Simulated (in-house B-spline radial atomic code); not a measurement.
## Rf⁴⁺: [Rn] (5f5/2)6 (5f7/2)7 7s1 (with a hole in an inner shell)

Computed with a radial B-spline atomic code at the basis-set limit: Dirac-Hartree-Fock, average of the jj configuration, Fermi nucleus of rms radius 5.95324 fm.

Z_r = [3n² - l(l+1)]/(2<r>); Z_e = n√(-2ε); the last column is Slater's effective charge. Values are occupation-weighted means over j. An effective charge above Z reflects the relativistic contraction of the inner shells.

```csv
shell,electrons,ε (eV),<r> (bohr),Z_r,Z_e,Slater
1s,2,-158120,0.01124,133.40,107.80,103.70
2s,2,-31276,0.04624,129.76,95.89,99.85
2p,6,-25484,0.04466,111.95,86.56,99.85
3s,2,-8327.9,0.1213,111.28,74.22,92.75
3p,6,-6719.5,0.1273,98.20,66.67,92.75
3d,10,-5250.4,0.1188,88.37,58.93,82.85
4s,2,-2356.7,0.2611,91.90,52.64,76.25
4p,6,-1819,0.2837,81.08,46.25,76.25
4d,10,-1270,0.2962,70.89,38.65,64.85
4f,14,-778.11,0.285,63.15,30.25,53.45
5s,2,-614.27,0.5294,70.83,33.60,46.35
5p,6,-435.31,0.5966,61.18,28.28,46.35
5d,10,-242.44,0.6913,49.90,21.11,32.85
6s,2,-136.67,1.138,47.45,19.02,15.20
6p,6,-87.39,1.382,38.34,15.21,15.20
5f,13,-74.538,0.9026,34.90,11.70,21.80
7s,1,-41.255,2.592,28.35,12.19,6.20
```

The least bound orbital is 7s1/2 at -41.25 eV, and it is also the most diffuse (<r> = 2.592 bohr).

For the 1s electron the small component carries 17.1 % of the norm, the zero-frequency Breit interaction raises the level by 794 eV, self-energy by 590.1 eV, and vacuum polarisation lowers it by 179.7 eV.

Timing: the calculation behind this took 1.8 s of wall time on one thread (processor not recorded).
